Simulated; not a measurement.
The first iterations of a band of C2H5BSi (9 atoms, charge 0, multiplicity 1).

These are results of an electronic-structure code, RHF/def2-SVP, not measurements.

| Item | Value |
| --- | --- |
| movable images | 7 |
| climbing image | yes |
| spring | 0.1 eV/Å² |
| optimiser | quadratic models (default) |
| start path | IDPP |
| force threshold | 0.03 eV/Å |
| iteration limit | 60 |
| end points | relaxed |

Initial state:

```xyz
9
Properties=species:S:1:pos:R:3
C 0.253 2.537 -0.266
C 0.525 1.392 -0.024
B 0.837 -0.074 0.275
Si -0.609 -1.501 0.014
H 0.017 3.555 -0.480
H 1.939 -0.346 0.658
H -1.043 -1.519 -1.408
H -0.130 -2.859 0.372
H -1.789 -1.184 0.859
```

Final state:

```xyz
9
Properties=species:S:1:pos:R:3
C 0.591 2.178 1.219
C 0.623 1.287 0.413
B 0.636 0.139 -0.595
Si -0.704 -1.400 -0.415
H 0.567 2.971 1.931
H 1.445 0.178 -1.479
H -0.520 -2.430 -1.468
H -0.548 -2.053 0.911
H -2.089 -0.871 -0.516
```

| iteration | highest image above the first end (eV) | largest band force component (eV/Å) |
| --- | --- | --- |
| 1 | 0.067 | 1.191 |
| 2 | 0.016 | 0.300 |

Does the band converge within its limit, and where does its top end?

The run converged. It ended after 5 iterations with the highest image 0.000 eV above the first end. The highest image is an end point: on this band no image between the ends rises above it. Inner images lie up to 0.006 eV below the lower end, so the ends aren't the lowest states on this path.

Time of the run: 90 s on 1 thread of Intel(R) Xeon(R) Processor @ 2.70GHz, on a shared host, peak memory 0.16 GiB.
